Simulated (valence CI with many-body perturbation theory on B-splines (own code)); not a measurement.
# Valence orbitals of Lv¹¹⁺

Method: relativistic CI+MBPT: five valence electrons over a frozen Dirac-Fock core [Rn] 5f14, a basis of 7 s, 7 p, 8 d, 6 f, 4 g, 1 h functions for each j, with the one-electron correlation potential Σ1, the two-electron term Σ2, the three-electron term Σ3, Breit, model QED; selected CI, second order for the rest, scaled by the run's own slope (own B-spline code, finite nucleus).

No measured spectrum was set against this ion. As an estimate, terms of the open shell hold to 2 to 4 % of their energy, and close levels can change places. Core correlation moves these levels by up to 17000 cm⁻¹, and in measured spectra 5 to 20 % of such shifts remained as error; rates that hang on mixing are uncertain with them. Among the levels kept, up to 610 cm⁻¹ of a level comes from second order outside the variational space, and about a tenth of that is noise between levels of different J, which matters for small intervals. Only levels of the ground parity were solved; by the run's estimate the other parity begins above the list, which can be wrong where configurations are misplaced. The start configuration was taken from a lighter ion of the sequence.

These are the spectroscopic orbitals of the CI (the correlating ones are not listed), shaped by the core and the other valence electrons. h is the expectation value of the core's Dirac-Fock operator, without the valence repulsion; Σ1 is computed up to l = 3 at one energy for each symmetry, that of its lowest orbital but kept below the first core excitation, so for empty shells it is not the orbital's own correlation shift; Breit and QED include the response of the core.

| Orbital | h (hartree) | Σ1 (cm⁻¹) | Breit (cm⁻¹) | QED (cm⁻¹) | ⟨r⟩ (bohr) |
| --- | --- | --- | --- | --- | --- |
| 7s1/2 | -8.2363 | -15096 | 1424 | 1216 | 1.611 |
| 8s1/2 | -5.0798 | -4677 | 616 | 511 | 2.677 |
| 9s1/2 | -3.4787 | -2268 | 335 | 281 | 3.958 |
| 7p1/2 | -7.497 | -13916 | 2032 | 204 | 1.737 |
| 8p1/2 | -4.7198 | -4790 | 953 | 96.9 | 2.837 |
| 9p1/2 | -3.2689 | -2379 | 514 | 54.7 | 4.174 |
| 7p3/2 | -6.5694 | -7861 | 542 | 186 | 2.015 |
| 8p3/2 | -4.2605 | -3238 | 286 | 98.3 | 3.163 |
| 9p3/2 | -3.0029 | -1722 | 216 | 57.9 | 4.562 |
| 6d3/2 | -9.5773 | -17721 | 1127 | -321 | 1.210 |
| 7d3/2 | -5.5442 | -5099 | 439 | -76.1 | 2.288 |
| 8d3/2 | -3.7106 | -2380 | 235 | -37.2 | 3.555 |
| 6d5/2 | -9.273 | -14596 | 444 | -183 | 1.261 |
| 7d5/2 | -5.4083 | -4822 | 212 | -36.6 | 2.353 |
| 8d5/2 | -3.6371 | -2328 | 125 | -17.3 | 3.634 |
| 6f5/2 | -6.612 | -16228 | -76.0 | -161 | 1.668 |
| 7f5/2 | -4.2298 | -5400 | -16.1 | -70.8 | 2.913 |
| 6f7/2 | -6.5582 | -14267 | -250 | -128 | 1.688 |
| 7f7/2 | -4.1995 | -4843 | -98.1 | -54.9 | 2.939 |
| 5g7/2 | -6.3242 |  | -1098 | -244 | 1.291 |
| 5g9/2 | -6.3102 |  | -1227 | -224 | 1.303 |

Among the shells of the start configuration 6d5, Σ1 is largest in size for 6d3/2, where it is 0.84 % of h.

Lowest root of each symmetry, sizes in configuration state functions:

```json
{"J": "1/2", "Parity": "even", "Roots": "8", "Reference": "15", "Variational": "33183", "Second order": "1620492", "Change by selected CI (cm⁻¹)": "-13947", "Change by second order (cm⁻¹)": "-62"}
{"J": "3/2", "Parity": "even", "Roots": "10", "Reference": "24", "Variational": "29512", "Second order": "2943401", "Change by selected CI (cm⁻¹)": "-13110", "Change by second order (cm⁻¹)": "-157"}
{"J": "5/2", "Parity": "even", "Roots": "14", "Reference": "29", "Variational": "29499", "Second order": "4339069", "Change by selected CI (cm⁻¹)": "-12371", "Change by second order (cm⁻¹)": "-209"}
{"J": "7/2", "Parity": "even", "Roots": "11", "Reference": "23", "Variational": "28176", "Second order": "4127103", "Change by selected CI (cm⁻¹)": "-12815", "Change by second order (cm⁻¹)": "-328"}
{"J": "9/2", "Parity": "even", "Roots": "8", "Reference": "17", "Variational": "28130", "Second order": "4029882", "Change by selected CI (cm⁻¹)": "-13460", "Change by second order (cm⁻¹)": "-362"}
{"J": "11/2", "Parity": "even", "Roots": "4", "Reference": "8", "Variational": "28165", "Second order": "3507250", "Change by selected CI (cm⁻¹)": "-13057", "Change by second order (cm⁻¹)": "-176"}
{"J": "13/2", "Parity": "even", "Roots": "2", "Reference": "3", "Variational": "28178", "Second order": "2309566", "Change by selected CI (cm⁻¹)": "-13325", "Change by second order (cm⁻¹)": "-114"}
```

Cost: the run behind this took 12 min on one thread of Intel Xeon at 2.3 GHz. The host was shared with other jobs, which can slow a run.
